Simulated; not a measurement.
The numbers below are computed, except where a source is named.
Initial-state core-level shifts of neutral curium when its valence configuration changes from [Rn] 5f7 6d1 7s2. Code: a radial shooting solver on a logarithmic mesh with Libxc functionals. Model: scalar-relativistic Kohn-Sham, LDA (Slater exchange, Perdew-Wang correlation), spin-polarised, spherical densities, point nucleus; open shells are filled with parallel spins first (spin-orbit coupling, left out, can overturn this in heavy ions). Shifts are changes of the shell-averaged eigenvalues in eV (positive: less bound).

5f6 6d2 7s2: 3d -5.645; 4s -5.588; 5d -5.043; 6p -2.409
5f8 7s2: 3d +4.831; 4s +4.814; 5d +4.441; 6p +2.386
5f6.5 6d1.5 7s2: 3d -2.780; 4s -2.755; 5d -2.502; 6p -1.223
5f6.5 6d1 7s2 7p0.5: 3d -4.168; 4s -4.140; 5d -3.904; 6p -2.593
5f7.5 6d1 7s1.5: 3d +2.891; 4s +2.880; 5d +2.697; 6p +1.643
5f6 6d1 7s2 7p1: 3d -8.531; 4s -8.465; 5d -7.942; 6p -5.197
5f8 7s1 7p1: 3d +3.362; 4s +3.344; 5d +2.966; 6p +0.921
5f7 7s2 7p1: 3d -2.712; 4s -2.707; 5d -2.749; 6p -2.707

Run times: 9 timed runs behind this needed 0.43 to 0.59 s of wall time each (median 0.5 s), on one thread (processor not recorded).
